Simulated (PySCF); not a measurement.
**Spectroscopy problems**

Theory: GIAO PBE0/pcSseg-1 shieldings, geometry from GFN2-xTB, in PySCF (equivalent nuclei averaged, single conformer, non-relativistic Hamiltonian, isolated molecule).

δ = σ(ref) − σ, references computed at the same level: 1H (31.72 ppm), 13C (186.93 ppm) vs TMS. Splittings of carbon signals by F and P are missing where no couplings were computed. Where no couplings were computed, multiplicities follow the n + 1 count of equivalent neighbours, and m marks all less simple cases (inequivalent or close neighbours, rings, F or P nearby). Shifts are as computed. Against solution values, carbons near 30 ppm lie about +3 ppm off and those near 130 ppm about +5 ppm. Of 1309 compounds with measured shifts, 239 miss one by over three times the rms of a fit or turn the order of signals round; such compounds aren't used in these exercises. OH and NH positions are gas-phase values without hydrogen bonding to other molecules.

(1) C₄H₁₁NOSi₂. 1H NMR (400 MHz, computed): δ 11.23 (br s, 1H), 8.02 (d, 1H), 4.89 (s, 3H), 2.87 (m, 1H), 2.66 (m, 1H), 2.54 (m, 1H), 1.16 (m, 1H), 0.93 (m, 1H), 0.56 (m, 1H). 13C{1H} NMR (computed): δ 173.5, 82.7, 17.6, -0.5. Identify the compound.

(2) C₃H₉F₃OSi₂. 1H NMR (400 MHz, computed): δ 6.72 (m, 1H), 5.25 (m, 1H), 4.73 (m, 1H), 4.05 (m, 3H), 3.99 (d, 3H). 13C{1H} NMR (computed): δ 126.4 (CH), 97.9 (CH), 74.6 (CH). Identify the compound.

(3) C₇H₁₃NSi. 1H NMR (300 MHz, computed): δ 8.90 (q, 1H), 6.32 (br s, 1H), 5.33 (br s, 1H), 5.05 (s, 2H), 2.25 (d, 3H), 1.69 (m, 1H), 0.75 (m, 2H), 0.63 (m, 2H). 13C{1H} NMR (computed): δ 180.5 (CH), 155.0 (C), 133.8 (CH2), 33.7 (CH3), 25.4 (CH), 8.4 (CH2). Identify the compound.

Results:

(1) SMILES C1[C@H]([C@@H](/C=N\[H])O[SiH3])[SiH2]1. The formula gives 2 degrees of unsaturation (1 ring in the answer). 4 carbon signals for 4 carbons: no two carbons are equivalent. Carbon types of the structure: 3 × CH, 1 × CH2, leaving 6 H on heteroatoms. δC 173.5: C=N carbon. δC 82.7: sp3 CH bonded to O; the inductive effect lowers its shielding. δH 11.23: hydrogen on an imine nitrogen; exchangeable, gas-phase position. δH 1.16, 0.93, 0.56: hydrogen on a three-membered-ring carbon; cyclopropane-type protons are shielded by the ring.

The data come from this structure; uniqueness wasn't tested.

(2) `FC(F)O[C@@H]([SiH3])[C@H](F)[SiH3]`. The formula gives 0 degrees of unsaturation. 3 carbon signals for 3 carbons: no two carbons are equivalent. Carbon types of the structure: 3 × CH, leaving 6 H on heteroatoms. δC 126.4: sp3 CH bonded to 2 F and O; 3 electronegative neighbours deshield it. δC 97.9: sp3 CH bonded to F and Si; pulled downfield by the heteroatom. δC 74.6: sp3 CH bonded to O and Si; pulled downfield by the heteroatom. δH 6.72: hydrogen on an sp3 CH bonded to 2 F and O; its carbon carries F and O, which withdraws density.

The data come from this structure; uniqueness wasn't tested.

(3) SMILES C=C([SiH2]/N=C/C)C1CC1. The formula gives 3 degrees of unsaturation (1 ring in the answer). 6 carbon signals for 7 carbons: some carbons are equivalent by symmetry or fast rotation. Carbon types of the structure: 1 × C, 2 × CH, 3 × CH2, 1 × CH3, leaving 2 H on heteroatoms. δC 180.5: C=N carbon. δC 155.0: fully substituted alkene carbon; the olefinic region. δC 133.8: terminal =CH2 carbon; an sp2 carbon of a C=C bond. δH 8.90: hydrogen on a C=N carbon.

This is the structure that produced the data.

Run times: 3 timed runs behind this (PBE0/pcSseg-1 NMR shielding; inputs of 18 to 22 atoms) needed 36 s to 1.8 min of wall time each, on one thread of various Arm Neoverse and Intel Xeon processors. The hosts were shared with other jobs, which can slow a run.
